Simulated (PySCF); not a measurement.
# Po: excitation energy

Po [Xe] 4f14 5d10 6s2 6p4 (3P) → Po [Xe] 4f14 5d10 6s1 6p4 7s1 (5P), as a difference of total energies. Computed with PySCF 2.14 in aug-cc-pVQZ-PP with ECP60MDF (7s7p5d3f2g, 92 functions), with scalar relativity through the core potential. Correlated levels: valence: 5s2 5p6 5d10 frozen. The calculations carry no spin-orbit coupling.

| method | excitation energy (eV) |
| --- | --- |
| UHF | 15.417 |
| LDA | 16.792 |
| PBE | 16.441 |
| PBE0 | 16.444 |
| r2SCAN | 16.499 |
| BLYP | 16.592 |
| TPSS | 16.522 |
| PW91 | 16.493 |
| B2PLYP | 16.419 |
| MP2 (valence) | 15.436 |
| SCS-MP2 (valence) | 15.553 |

Spin-orbit coupling is strong in these open shells (close to jj coupling). The scalar numbers leave it out and a first-order estimate fails, so it can dominate the gap to the real levels.

The upper state lies above the first ionisation limit, where it may autoionise and the basis confines it. A Rydberg-like electron needs more diffuse functions than a valence basis has.

The promoted electron is Rydberg-like, and one or two diffuse shells describe it only roughly, which tends to raise the upper state.
